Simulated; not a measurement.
Gas-phase electronic energies from the program, PBE0-D4/def2-TZVP geometries. CBS: MP2 limit from def2 TZ/QZ plus the TZ coupled-cluster correction, frozen cores. This one scheme is used for every species. DFT in def2-TZVPP. Each species was taken in one conformer, which may not be the lowest.

`BB(F)BF` + `OCCO` → `BOCCO` + `FBBF`  (cleavage of the B–B bond)

| level | ΔE (eV) |
| --- | --- |
| PBE-D4 | -1.58 |
| ωB97X-V | -1.67 |
| CCSD(T)/def2-TZVPP | -1.73 |
| HF/def2-QZVPP | -1.80 |

What does CCSD(T)/CBS give? (Estimate.)

The program gave: -1.71 eV. The listed levels differ from it by 0.13, 0.04, -0.02, -0.09 eV.

Largest T1 diagnostic among the species: 0.014.

CCSD(T)/CBS has its own doubt, a few kJ/mol and more with outer-core shells, so smaller differences from it don't rank the levels.

Wall times of runs on species here: PBE0-D4/def2-TZVP vibrational analysis (2 runs), 20 s to 1.9 min each. They ran on 2 threads of Arm Neoverse V1 or Arm Neoverse V2. Shared hosts; development build.
